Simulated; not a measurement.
Results of a calculation; reference values are marked as such.
Hs III, 106 electrons, occupied as [Rn] 5f14 6d5 7s1. Code: a radial shooting solver on a logarithmic mesh with Libxc functionals. Model: Dirac Kohn-Sham, exchange-only B88, spin-unpolarised, spherical densities, finite nucleus; open shells fill j = l - 1/2 first; Fermi nuclear charge, rms radius 5.97 fm (estimated from 0.836 A^(1/3) + 0.57 fm).

Radial electron density D(r) = 4 pi r^2 rho(r):

r (bohr),D(r) (e/bohr)
0.0008573,49.60
0.001171,68.84
0.0016,92.86
0.002186,120.8
0.002962,149.1
0.004047,174.1
0.005529,188.0
0.007553,185.6
0.01024,171.0
0.01398,159.8
0.01911,172.8
0.02589,204.6
0.03537,215.6
0.04833,188.2
0.06602,185.3
0.08948,218.0
0.1222,187.0
0.167,149.2
0.2281,169.0
0.3092,114.3
0.4224,66.69
0.5771,64.92
0.7884,42.24
1.068,23.05
1.46,11.33
1.994,4.696
2.703,1.657
3.692,0.3480
5.044,0.02995
6.891,0.0007174

D(r) has 5 maxima, at r = 0.00618, 0.0327, 0.0939, 0.225, 0.516 bohr, and minima at 0.0142, 0.0576, 0.163, 0.447 bohr, inside which lie 2.20, 10.63, 30.36, 63.65 electrons.

Timing: the run behind this took 0.22 s (wall time) on one thread (processor not recorded).
